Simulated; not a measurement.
Program: an electronic-structure code. Geometries: PBE0-D4/def2-TZVP. ΔE: electronic, gas phase. CBS: MP2 limit from def2 TZ/QZ plus the TZ coupled-cluster correction, frozen cores. Each species was taken in one conformer, which may not be the lowest.

Consider the formal exchange of groups at the Si–H bond: `C[SiH](O)Cl` + `CCC(C)S` → `C[Si](O)(S)Cl` + `CCCC`.

| species | MP2/def2-TZVPP energy (Eh) |
| --- | --- |
| `C[SiH](O)Cl` | -865.00399 |
| `CCC(C)S` | -555.78902 |
| `C[Si](O)(S)Cl` | -1262.75987 |
| `CCCC` | -158.07589 |

(1) Work out ΔE.

Largest T1 diagnostic among the species: 0.010.

Results:

(1) ΔE = (-1262.75987) + (-158.07589) − (-865.00399) − (-555.78902) = -0.04275 Eh = -26.8 kcal/mol. CCSD(T)/CBS gives -26.7 kcal/mol.

In def2-TZVPP, CCSD(T) changes the Hartree–Fock value by +1.4 kcal/mol (the triples alone add +0.3 kcal/mol) and MP2 changes it by +1.0 kcal/mol.

Wall times of runs on species here: PBE0-D4/def2-TZVP vibrational analysis (3 runs), 2.5 to 4.3 min each. They ran on 2 to 4 threads of Intel Xeon (where recorded). Some shared hosts; development build.
